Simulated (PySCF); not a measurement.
# Spinor energies of Po (polonium, neutral)

Start: [Xe] 4f14 5d10 6s2 6p4; 6p1/2 filled at m_j = -1/2, +1/2; 6p3/2 filled at m_j = +1/2, +3/2. Calculated with PySCF 2.14 in x2c-TZVPall-2c with one added diffuse shell each of s, p, d, f type (12s12p10d4f, 126 functions): generalised Hartree-Fock with the X2C-1e Hamiltonian and a Gaussian nucleus; one run each with spin-orbit coupling (SO) switched off, then screened by Boettger's factors.

```tsv
spinor shell	electrons	ε, spin-free (eV)	ε, screened SO (eV)	weight of nominal j (screened SO)	rms radius, screened SO (bohr)
1s1/2	2	-93644.7	-93599.3	1.000	0.0175
2s1/2	2	-17064.8	-17050.1	1.000	0.0706
2p1/2	2	-14580.7	-16364.1	1.000	0.0596
2p3/2	4	-14580.7	-13903.2	1.000	0.0681
3s1/2	2	-4217.2	-4211.9	1.000	0.180
3p1/2	2	-3499.6	-3902.6	1.000	0.172
3p3/2	4	-3499.6	-3342.3	1.000	0.189
3d3/2	4	-2774.8	-2842.9	1.000	0.165
3d5/2	6	-2774.8	-2725.0	1.000	0.170
4s1/2	2	-1021.6	-1019.6	1.000	0.393
4p1/2	2	-782.68	-883.43	1.000	0.396
4p3/2	4	-782.68	-742.45	1.000	0.431
4d3/2	4	-506.11	-521.15	1.000	0.437
4d5/2	6	-506.11	-494.11	1.000	0.448
4f5/2	6	-201.38	-203.56	1.000	0.465
4f7/2	8	-201.38	-197.60	1.000	0.467
5s1/2	2	-197.18	-196.33	1.000	0.866
5p1/2	2	-126.60	-146.14	1.000	0.924
5p3/2	4	-126.60	-118.16	1.000	1.01
5d3/2	4	-42.751	-44.490	1.000	1.24
5d5/2	6	-42.751	-40.571	1.000	1.27
6s1/2	2	-22.043	-21.773	0.999	2.26
6p1/2	2	-9.285	-10.849	0.923	2.78
6p3/2	2	-9.285	-8.275	0.939	3.15
```

| quantity | spin-free | screened SO |
| --- | --- | --- |
| E (hartree) | -22174.97845 | -22219.72361 |
| M_J | 2 | 2 |
| ⟨J²⟩ | 6.018 | 6.032 |
| ⟨L²⟩ | 2.011 | 2.996 |
| ⟨S²⟩ | 2.007 | 1.886 |

Each row is a mean over spinors that exchange with the open shell spreads, by up to 3.055 eV (6s1/2).

Breit and QED terms are absent; they matter most for the inner s and p1/2 levels.

Densities and radii are taken from the X2C orbitals without a picture-change correction, which distorts them close to the nucleus.

Without spin-orbit coupling the j labels of p, d and f shells carry no meaning; the spin-free column gives the mean over the occupied spinors of each nl shell.

Of two timed runs behind this, the shorter took 10 s of wall time and the longer 22 s, on one thread of Arm Neoverse V2. The hosts were shared with other jobs. Work shared with other runs, such as the integrals, isn't counted.
